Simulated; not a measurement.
C2H5NZn can be A, `[CH3][Zn][CH]=N`, or B, `[CH2]1N[CH2][Zn]1`.

Program: an electronic-structure code. Geometries: PBE0-D4/def2-TZVP. ΔE: electronic, gas phase. CBS: MP2 limit from def2 TZ/QZ plus the TZ coupled-cluster correction, frozen cores. DFT in def2-TZVPP. B3LYP here is the variant with VWN-RPA as its local correlation; programs differ in this. Scalar relativity is left out up to krypton. One conformer a species, not always the lowest. Close contacts that the SMILES don't draw, and that count in the energies: Zn···N 2.50 Å in `[CH2]1N[CH2][Zn]1`.

Problem. Which is lower in electronic energy at CCSD(T)/CBS, and by how much? (Estimate.)

Solution. Computed: A, by 102.6 kJ/mol.

Problem. Give E(B) − E(A) in kJ/mol with B3LYP, r2SCAN-D4, HF/def2-TZVPP, CCSD/def2-TZVPP, B3LYP-D4, PBE-D4, ωB97M-V. (Best estimate.)

Solution. The program gave: B3LYP 94.9, r2SCAN-D4 86.5, HF/def2-TZVPP 168.2, CCSD/def2-TZVPP 120.8, B3LYP-D4 88.3, PBE-D4 70.5, ωB97M-V 118.5. None reverses the order clearly.

Largest T1 diagnostic: 0.015.

The D4 term adds −6.6 kJ/mol with B3LYP and −3.2 kJ/mol with PBE0; it sums over pairs of atoms, weighted by their polarisabilities, and B3LYP, whose exchange is more repulsive, gets the larger term. From PBE to PBE0 (25 % exact exchange), in def2-TZVPP and without D4, E(B) − E(A) moves by +15.5 kJ/mol.

Wall-clock times of runs on species here (9 atoms): PBE-D4/def2-TZVPP single point (2 runs), 1.8 to 1.9 s each; r2SCAN-D4/def2-TZVPP single point (2 runs), 3.1 to 3.5 s each; B3LYP-D4/def2-TZVPP single point (2 runs), 3.3 to 3.4 s each; PBE0-D4/def2-TZVP relaxation (2 runs), 19 to 21 s each. They ran on 4 threads of Arm Neoverse V2 or Intel Xeon at 2.8 GHz. The hosts were shared with other jobs. The program was a development build.
